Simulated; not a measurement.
Cost and result for the atomization energy of `[SiH3]C1=CN1[SiH3]` (12 atoms, 12 bonds).

```xyz
12

Si   -0.713   -1.366   -1.565
C    -0.170   -0.882    0.106
C     0.073   -0.842    1.365
N     0.961    0.076    0.739
Si    0.676    1.800    0.753
H     0.452   -1.859   -2.344
H    -1.737   -2.431   -1.427
H    -1.289   -0.186   -2.256
H    -0.102   -1.200    2.367
H     1.319    2.378   -0.453
H    -0.780    2.140    0.743
H     1.309    2.372    1.972
```

The species carries charge 0 and has multiplicity 1. Geometry: relaxed with PBE0-D4/def2-TZVP. Program: an electronic-structure code. All runs use 4 threads of an Arm Neoverse V2 on a shared host. Times are those of one run each, without the atoms' runs, and a repeat can differ threefold. Electronic energies, without spin–orbit coupling; frozen cores. CCSD(T)/CBS adds CCSD(T) − MP2 in def2-TZVPP to the MP2 limit, and its time is that of the two runs behind it. T1 = 0.014; the RHF reference is unstable towards UHF. B3LYP takes the VWN-RPA correlation (the form of Gaussian; ORCA's B3LYP/G).

CCSD(T)/CBS is a level of theory with its own doubt, some kJ/mol a heavy atom from the limit and from the frozen cores, so smaller differences don't rank the functionals.

```json
{"level": "PBE-D4/def2-TZVPP (with forces)", "functions": "275", "wall time": "2.9 s", "atomization (kJ/mol)": "4125.9", "difference from CCSD(T)/CBS": "73.2", "per bond": "6.1"}
{"level": "PBE0-D4/def2-TZVPP", "functions": "275", "wall time": "3.4 s", "atomization (kJ/mol)": "4048.4", "difference from CCSD(T)/CBS": "-4.3", "per bond": "-0.4"}
{"level": "r2SCAN-D4/def2-TZVPP (with forces)", "functions": "275", "wall time": "5 s", "atomization (kJ/mol)": "4054.2", "difference from CCSD(T)/CBS": "1.5", "per bond": "0.1"}
{"level": "B3LYP-D4/def2-TZVPP (with forces)", "functions": "275", "wall time": "5.5 s", "atomization (kJ/mol)": "4066.0", "difference from CCSD(T)/CBS": "13.3", "per bond": "1.1"}
{"level": "B2PLYP/def2-TZVPP", "functions": "275", "wall time": "7 s", "atomization (kJ/mol)": "4009.5", "difference from CCSD(T)/CBS": "-43.2", "per bond": "-3.6"}
{"level": "ωB97X-V/def2-TZVPP", "functions": "275", "wall time": "9 s", "atomization (kJ/mol)": "4081.1", "difference from CCSD(T)/CBS": "28.4", "per bond": "2.4"}
{"level": "ωB97M-V/def2-TZVPP (with forces)", "functions": "275", "wall time": "14 s", "atomization (kJ/mol)": "4067.1", "difference from CCSD(T)/CBS": "14.4", "per bond": "1.2"}
{"level": "MP2/def2-QZVPP", "functions": "521", "wall time": "28 s", "atomization (kJ/mol)": "4052.4", "difference from CCSD(T)/CBS": "-0.3", "per bond": "0.0"}
{"level": "CCSD(T)/def2-TZVPP", "functions": "275", "wall time": "2.9 min", "atomization (kJ/mol)": "3929.8", "difference from CCSD(T)/CBS": "-122.9", "per bond": "-10.2"}
{"level": "CCSD(T)/CBS(def2)", "functions": "–", "wall time": "3.3 min", "atomization (kJ/mol)": "4052.7", "difference from CCSD(T)/CBS": "0.0", "per bond": "0.0"}
```

The D4 term adds +45.0 kJ/mol with B3LYP and +23.8 kJ/mol with PBE0; it sums over pairs of atoms, weighted by their polarisabilities, and B3LYP, whose exchange is more repulsive, gets the larger term. From PBE to PBE0 (25 % exact exchange), in def2-TZVPP and without D4, the atomization energy moves by −73.4 kJ/mol: exact exchange takes away binding that semilocal exchange gives to molecules. In def2-TZVPP, CCSD(T) changes the Hartree–Fock value by +1082.4 kJ/mol (the triples alone add +71.6 kJ/mol) and MP2 changes it by +1131.1 kJ/mol; breaking electron pairs costs correlation energy, which Hartree–Fock lacks.
